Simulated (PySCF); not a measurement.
CH4MgOS, SMILES C[O][Mg][SH].

The structure is a stationary point at B3LYP-D3(BJ)/def2-SVP. The values are those of a single conformer.

These are B3LYP-D3(BJ)/def2-SVP (PySCF 2.14.0) values and carry that method's errors.

Frequencies are harmonic and unscaled.

A small imaginary wavenumber (i) marks a very flat motion, where grid noise or a shallow saddle decides the sign.

```csv
mode,ν (cm⁻¹),IR (km/mol),moving atoms (share of kinetic energy)
1,5i,7.7,H 98 %
2,74,0.2,"Mg 23 %, C 23 %, O 22 %, H 20 %, S 11 %"
3,75,1.6,"Mg 29 %, C 23 %, H 20 %, O 17 %, S 12 %"
4,140,64.6,"O 47 %, Mg 41 %"
5,145,66.1,"Mg 49 %, O 42 %"
6,334,2.8,"S 56 %, C 17 %, O 16 %"
7,552,6.8,H 92 %
8,685,50.9,"Mg 65 %, C 21 %"
9,1186,0.0,"H 76 %, C 19 %"
10,1186,0.0,"H 76 %, C 19 %"
11,1273,410.9,"O 60 %, C 35 %"
12,1474,0.2,H 96 %
13,1474,0.2,H 96 %
14,1484,43.9,"H 88 %, C 11 %"
15,2653,3.4,H 97 %
16,2947,173.8,H 98 %
17,3005,69.3,"H 90 %, C 10 %"
18,3006,68.3,"H 90 %, C 10 %"
```
